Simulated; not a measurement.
Reactions of C$_{2}$H$_{8}$FPSi, SMILES `C[Si](C)(F)P`.

Gas-phase electronic energies from the program, PBE0-D4/def2-TZVP geometries. CBS: MP2 limit from def2 TZ/QZ plus the TZ coupled-cluster correction, frozen cores. This one scheme is used for every species, atoms too. For atomizations the MP2-based limit and the directly extrapolated one differ by several kJ/mol either way, and by 10 to 25 for some Ge, Se and Sn compounds, so smaller differences from it don't rank the levels. Functionals use def2-TZVPP. Open shells (•) are unrestricted, without spin–orbit coupling. Spin–orbit coupling would lower the free atoms: a little for C, F, Si. def2 core potentials past Kr. Bonds to Br, Ge, I, Se, Ti are less sure, by a few kJ/mol each and by 10 to 20 or more in all where they break to atoms, as the def2 sets lack core-valence functions. Scalar relativity is left out up to krypton. One conformer a species, not always the lowest.

| reaction | CCSD(T)/CBS(def2) (eV) |
| --- | --- |
| `C[Si](C)(F)P` → 2 C• + F• + 8 H• + P• + Si• | 48.95 |
| `C[Si](C)(F)P` + NH₃ → `C[Si](C)(N)F` + PH₃ | ? |
| `C[Si](C)(F)P` + H–F → `C[Si](C)(F)F` + PH₃ | -1.44 |
| `C[Si](C)(F)P` → `[CH2]` (triplet) + `C[SiH](F)P` | 5.06 |
| `C[Si](C)(F)P` + `[OH][Ti]([F])([F])[SeH]` → `C[O][Ti]([F])([F])[SeH]` + `C[SiH](F)P` | 0.91 |
| `C[Si](C)(F)P` + HI → `C[Si](C)(F)I` + PH₃ | ? |
| `C[Si](C)(F)P` + H₂S → `C[Si](C)(F)S` + PH₃ | -0.45 |
| `C[Si](C)(F)P` + CH₄ → `C[Si](C)(C)P` + H–F | 1.52 |
| `C[Si](C)(F)P` + HBr → `C[Si](C)(F)Br` + PH₃ | -0.93 |
| `C[Si](C)(F)P` + `[CH3][GeH]([Cl])[Cl]` → `[CH3][Ge]([CH3])([Cl])[Cl]` + `C[SiH](F)P` | ? |

Problem. Fill in the missing values. (Estimate.)

Solution. The program gave: `C[Si](C)(F)P` + NH₃ → `C[Si](C)(N)F` + PH₃: -0.51 eV; `C[Si](C)(F)P` + HI → `C[Si](C)(F)I` + PH₃: -0.81 eV; `C[Si](C)(F)P` + `[CH3][GeH]([Cl])[Cl]` → `[CH3][Ge]([CH3])([Cl])[Cl]` + `C[SiH](F)P`: +0.04 eV.

Largest T1 diagnostic: 0.023, for `[OH][Ti]([F])([F])[SeH]`.

Wall times of runs on species here (2 to 16 atoms): PBE0-D4/def2-TZVPP single point (20 runs), 0.15 to 6 s each on 2 to 4 threads, plus one NVIDIA H100 GPU for one of the runs; PBE0-D4/def2-TZVP vibrational analysis (16 runs), 1.2 s to 4.2 min each on 2 to 4 threads. They ran on various AMD EPYC, Arm Neoverse and Intel Xeon processors (where recorded). Some hosts and some GPUs were shared with other jobs. The program was a development build.
